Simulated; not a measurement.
Results of a calculation; reference values are marked as such.
Q: The thorium ion Th4+, [Rn]. Code: a radial shooting solver on a logarithmic mesh with Libxc functionals. Model: non-relativistic Kohn-Sham, exchange-only PBE, spin-polarised, spherical densities, point nucleus. Every spin shell is full or empty, so the densities are truly spherical. Functionals are evaluated on that one density, not self-consistently. Rank these exchange functionals by their error against the exact value of the orbitals, and give that value: LDA, revPBE, OPTX, AM05, SOGGA, B86b, APBE, SCAN, MS2.

A: Exact: -414.688 hartree. From best to worst, with 100 (|E| - |E exact|)/|E exact| (equal figures are ties): SCAN 0.00, B86b -0.05, APBE +0.18, revPBE -0.30, MS2 -0.71, SOGGA -1.77, OPTX +1.97, AM05 -3.48, LDA -3.66.

Timing: the run behind this needed 0.42 s (wall time) on one thread (processor not recorded).
